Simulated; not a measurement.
Results at the PBE0-D4/def2-TZVP geometry: HOMO energy (PBE/def2-TZVPP) -6.63 eV; HOMO energy (PBE0/def2-TZVPP) -7.78 eV; HOMO–LUMO gap (B3LYP/def2-TZVPP) 6.30 eV.

Each molecule was computed in one conformer, which needn't be the lowest.

Question: Which molecule gave them?
A. `[Cl][GeH]1[NH]C[O]1`
B. `O[SiH2]OC(O)F`
C. `CC[O][AlH][I]`
D. `[CH3][Al]([I])[CH2]O`

Answer: C. The others give `[Cl][GeH]1[NH]C[O]1`: -5.95, -7.36, 6.44; `[CH3][Al]([I])[CH2]O`: -5.61, -6.97, 5.43; `O[SiH2]OC(O)F`: -7.42, -8.94, 8.84.

B3LYP here is the variant with VWN-RPA as its local correlation; programs differ in this.

Wall time of a run on species here: PBE0-D4/def2-TZVP vibrational analysis, 3.7 min. It ran on 4 threads of Intel Xeon Platinum 8259CL. Shared host; development build.
